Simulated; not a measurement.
```yaml
crystal:
  periodic: [false, false, false]
  atoms:
    - {symbol: C, position_ang: [-0.781381, 0.407727, -1.293943]}
    - {symbol: C, position_ang: [0.049513, -0.030171, -0.088838]}
    - {symbol: C, position_ang: [1.424910, 0.633218, -0.140970]}
    - {symbol: C, position_ang: [0.208444, -1.549768, -0.095419]}
    - {symbol: Si, position_ang: [-0.834177, 0.495485, 1.499550]}
    - {symbol: H, position_ang: [-0.912994, 1.492987, -1.323640]}
    - {symbol: H, position_ang: [-0.283120, 0.110246, -2.224384]}
    - {symbol: H, position_ang: [-1.774061, -0.051156, -1.291069]}
    - {symbol: H, position_ang: [2.049905, 0.339300, 0.706967]}
    - {symbol: H, position_ang: [1.349849, 1.724258, -0.140785]}
    - {symbol: H, position_ang: [1.951603, 0.338911, -1.056642]}
    - {symbol: H, position_ang: [-0.758613, -2.059388, -0.062461]}
    - {symbol: H, position_ang: [0.801764, -1.899725, 0.753997]}
    - {symbol: H, position_ang: [0.720116, -1.871908, -1.010240]}
    - {symbol: H, position_ang: [-1.003424, 1.975220, 1.535121]}
    - {symbol: H, position_ang: [-2.181025, -0.136356, 1.578977]}
    - {symbol: H, position_ang: [-0.046311, 0.080919, 2.694082]}
basis:
  gaussian: {orbitals: def2-mTZVPP}
magnetization: {spin_polarized: true, initial_magnetization: 0}
hamiltonian: {xc: {name: revPBE}, dispersion: d3bjatm, pseudopotentials: {relativity: scalar}}
```

```sh
$ dft run in.yaml --threads 4 --pin off --events-out ev --progress --plain --max-ram 11315MiB
```

Output, abridged:

```
Functional definition: revPBE
1676 factors; their error is unknown
mean field evaluation 1: about -12219.4155 eV, gradient 5.9e1 eV
mean field evaluation 2: about -12174.1589 eV, gradient 1.1e2 eV
mean field evaluation 4: about -12235.8857 eV, gradient 9.1e0 eV
mean field evaluation 8: about -12236.2462 eV, gradient 8.1e-2 eV
mean field evaluation 16: about -12236.2066 eV, gradient 5.6e-5 eV
mean field -12236.20663462 eV, -449.6722998234 hartree, gradient 5.6e-5 eV, S^2 0.000000; 0 other end points of the search recorded, 0 dependent functions left out
reference -12236.20669245 eV, -449.6723019488 hartree; 25, 25 occupied and 138, 138 virtual orbitals, 1676 factors
Total energy: -12237.22726006 eV, -449.7098071165 hartree
Relativity: scalar
```

Hardware: 4 threads of an Intel Xeon 6975P-C on a shared host. Wall time 1.6 s, peak host memory 0.27 GiB.
